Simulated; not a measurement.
Sg V, configuration [Rn] 5f14 6d2. Calculated with a radial shooting solver on a logarithmic mesh with Libxc functionals: scalar-relativistic Kohn-Sham, exchange-only r2SCAN, spin-polarised, spherical densities, finite nucleus; open shells are filled with parallel spins first (spin-orbit coupling, left out, can overturn this in heavy ions); meta-GGA in the generalised Kohn-Sham scheme; Fermi nuclear charge, rms radius 5.97 fm (estimated from 0.836 A^(1/3) + 0.57 fm).

Normalised radial functions P(r) = r R(r), r in bohr:

r            6s up  6d down
0.0005527   0.0842   0.0000
0.0007431   0.0993   0.0000
0.001007    0.1163   0.0000
0.001354    0.1334   0.0000
0.001835    0.1503   0.0001
0.002487    0.1640   0.0002
0.003344    0.1707   0.0005
0.004532    0.1653   0.0010
0.006093    0.1414   0.0021
0.008258    0.0909   0.0045
0.0111      0.0128   0.0093
0.01505    -0.0910   0.0190
0.02023    -0.1916   0.0365
0.02742    -0.2453   0.0670
0.03716    -0.1865   0.1124
0.04996     0.0049   0.1639
0.0677      0.2539   0.1973
0.09102     0.3337   0.1635
0.1234      0.0631   0.0223
0.1659     -0.3643  -0.1749
0.2248     -0.3997  -0.2682
0.3022      0.1797  -0.0943
0.4096      0.6649   0.2567
0.5551      0.1998   0.4007
0.7463     -0.7518   0.1085
1.011      -1.1723  -0.4243
1.36       -0.8515  -0.7861
1.843      -0.3485  -0.7966
2.478      -0.0805  -0.5492
3.358      -0.0083  -0.2521
4.515      -0.0003  -0.0721
6.119      0.0000  -0.0102

6s up: eigenvalue -131.99 eV, 5 radial nodes at r = 0.0116, 0.0497, 0.129, 0.280, 0.591 bohr, <r> = 1.09 bohr, 90 % of the charge inside 1.54 bohr. 6d down (empty): eigenvalue -36.986 eV, 3 radial nodes at r = 0.128, 0.329, 0.797 bohr, <r> = 1.87 bohr, 90 % of the charge inside 2.76 bohr.

Run time: the run behind this took 0.49 s (wall time) on one thread (processor not recorded).
